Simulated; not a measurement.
Reactions of C$_{2}$H$_{8}$FNSi (`CC(N)[SiH2]F`).

Gas-phase electronic energies from the program, PBE0-D4/def2-TZVP geometries. CCSD(T)/CBS is the MP2 limit (def2-TZVPP, def2-QZVPP) plus CCSD(T) − MP2 in def2-TZVPP, frozen cores. This one scheme is used for every species, atoms too. For atomizations the MP2-based limit and the directly extrapolated one differ by several kJ/mol either way, and by 10 to 25 for some Ge, Se and Sn compounds, so smaller differences from it don't rank the levels. No spin–orbit coupling; open shells (•) take unrestricted orbitals. Spin–orbit coupling would lower the free atoms: a little for C, F, Si. Elements past krypton have def2 core potentials. Bonds to Ge, In are less sure, by a few kJ/mol each and by 10 to 20 or more in all where they break to atoms, as the def2 sets lack core-valence functions. Scalar relativity is left out up to krypton. One conformer a species, not always the lowest.

Question: Order these by ΔE at CCSD(T)/CBS, lowest first. (Best estimate.)
A. `CC(N)[SiH2]F` → `CCN` + `F[SiH]`
B. `CC(N)[SiH2]F` → `CN([SiH3])CF`
C. `CC(N)[SiH2]F` + `CC(O)S` → `OC(S)[SiH2]F` + `CC(C)N`
D. `CC(N)[SiH2]F` + `F[SiH2]F` → `F[SiH2][SiH](F)F` + `CCN`
E. `CC(N)[SiH2]F` → 2 C• + F• + 8 H• + N• + Si•
F. `CC(N)[SiH2]F` + `O=[CH][GeH2][SiH3]` → `F[SiH2][GeH2][SiH3]` + `CC(N)C=O`
G. `CC(N)[SiH2]F` + `[NH2][InH][NH2]` → `[CH3][In]([NH2])[NH2]` + `NC[SiH2]F`
H. `CC(N)[SiH2]F` → `[CH2]` (triplet) + `NC[SiH2]F`

Answer: F (-49.2 kJ/mol), G (-24.9 kJ/mol), C (-12.7 kJ/mol), D (+15.6 kJ/mol), B (+157.5 kJ/mol), A (+191.9 kJ/mol), H (+438.0 kJ/mol), E (+4789.3 kJ/mol).

Largest T1 diagnostic: 0.015, for `F[SiH]`.

Wall times of runs on species here (3 to 13 atoms): PBE0-D4/def2-TZVPP single point (16 runs), 0.4 to 4.2 s each; MP2/def2-QZVPP single point (13 runs), 8 to 33 s each; PBE0-D4/def2-TZVP relaxation (16 runs), 2.4 to 54 s each; PBE0-D4/def2-TZVP vibrational analysis (12 runs), 1.9 s to 3.9 min each. They ran on 2 to 4 threads of various AMD EPYC, Arm Neoverse and Intel Xeon processors (where recorded). Some hosts were shared with other jobs. The program was a development build.
